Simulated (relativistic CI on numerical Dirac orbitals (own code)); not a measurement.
Computed by Dirac-Coulomb-Breit CI, KLI orbitals optimised for each configuration, model QED (radiative potential, 1s self-energy scaled to tabulated hydrogen-like ionisation energies), unscaled Slater integrals (own radial code, finite nucleus).

Configuration list (outside the closed core [Ar]): 3d¹⁰4s, 3d¹⁰4p, 3d¹⁰4d, 3d¹⁰4f, 3d¹⁰5s, 3d¹⁰5p, 3d¹⁰5d, 3d¹⁰5f, 3d¹⁰5g, 3d⁹4s², 3d¹⁰6s, 3d¹⁰6p, 3d¹⁰6d, 3d¹⁰6f, 3d⁹4s4p, 3d¹⁰7s, 3d⁹4s4d, 3d¹⁰8s, 3d⁹4s4f, 3d⁹4s5s, 3d⁹4s5p, 3d⁹4s5d, 3d⁹4s5f. Double excitations out of closed p, d and f shells are left out; levels of such configurations are missing from the list, as are those of other unlisted configurations, and high levels can miss mixing partners.

At this charge energies of transitions that change n are usually good to better than 1 %, and those within a shell (Δn = 0) to a few per cent.

Outline of the computed level scheme of Cm LXVIII. Lowest level of each configuration: 3d¹⁰4s ²S1/2 at 0.00 eV; 3d¹⁰4p ²P°1/2 at 158.61 eV; 3d¹⁰4d ²D3/2 at 792.45 eV; 3d¹⁰4f ²F°5/2 at 1110.02 eV; 3d¹⁰5s ²S1/2 at 2067.13 eV; 3d¹⁰5p ²P°1/2 at 2145.07 eV; 3d¹⁰5d ²D3/2 at 2448.79 eV; 3d¹⁰5f ²F°5/2 at 2594.86 eV; 3d¹⁰5g ²G7/2 at 2666.95 eV.

Some strong electric-dipole decays among the lowest 16 levels: 3d¹⁰5g ²G9/2 → 3d¹⁰4f ²F°7/2 (1.0e+14 s⁻¹); 3d¹⁰5g ²G7/2 → 3d¹⁰4f ²F°5/2 (9.8e+13 s⁻¹); 3d¹⁰5f ²F°7/2 → 3d¹⁰4d ²D5/2 (5.7e+13 s⁻¹); 3d¹⁰5f ²F°5/2 → 3d¹⁰4d ²D3/2 (5.2e+13 s⁻¹); 3d¹⁰5s ²S1/2 → 3d¹⁰4p ²P°3/2 (3.6e+13 s⁻¹); 3d¹⁰5d ²D5/2 → 3d¹⁰4p ²P°3/2 (2.8e+13 s⁻¹); 3d¹⁰5p ²P°1/2 → 3d¹⁰4s ²S1/2 (2.4e+13 s⁻¹); 3d¹⁰5p ²P°1/2 → 3d¹⁰4d ²D3/2 (1.9e+13 s⁻¹).

LS names give the leading component of a level, which can be under half, so a name can repeat, a term be missing and a line seem to break the LS rules.

Run time: the run behind this took 1.6 s on one thread of Arm Neoverse V1. The host was shared, so the time is rough.
